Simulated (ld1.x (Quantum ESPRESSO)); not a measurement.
# PBE PAW dataset for cerium (Ce), scalar-relativistic all-electron reference.

ld1.x (Quantum ESPRESSO) 7.5 input, shortened:

```
&input
   title='Ce', zed=58., rel=1, dft='PBE', iswitch=3,
   config='[Xe] 4f1 5d1 6s1 6p0'
 /
 &inputp
   pseudotype=3, lpaw=.true., tm=.true., lloc=-1, rcloc=3.20,
   nlcc=.true., new_core_ps=.true., rcore=1.85,
   which_augfun='BESSEL', rmatch_augfun=1.30
 /
8
5S  1  0   2.00   0.00  1.90  2.40  0.0
6S  2  0   1.00   0.00  1.90  2.40  0.0
5P  2  1   6.00   0.00  2.70  3.10  0.0
6P  3  1   0.00   0.00  2.70  3.10  0.0
5D  3  2   1.00   0.00  3.45  3.85  0.0
5D  3  2   0.00   4.35  3.45  3.85  0.0
4F  4  3   1.00   0.00  1.50  1.80  0.0
4F  4  3   0.00   4.00  1.50  1.80  0.0
 &test
   configts(1)='4f1 5s2 5p6 5d1 6s1 6p0'
 /
```

All-electron outer shells of the reference configuration (PBE, scalar-relativistic, ld1.x):

```csv
shell,level (eV),outermost node (bohr),outermost maximum (bohr)
4p,-216.98,0.33,0.62
4d,-116.41,0.31,0.66
5s,-46.49,0.75,1.37
5p,-29.11,0.81,1.55
4f,-11.28,–,0.71
5d,-8.56,0.92,2.12
6s,-8.49,1.81,3.54
6p,-5.46,2.12,4.38
```

Question: Does this generation succeed?

Answer: No. ld1.x (Quantum ESPRESSO) 7.5 stopped with "compute_chi: n is too large": near the origin the numerical χ = (ε − T − V_loc)φ did not join its small-r series within 0.05 bohr.

Run time: the calculation behind this lasted 0.53 s of wall time on one thread (processor not recorded).
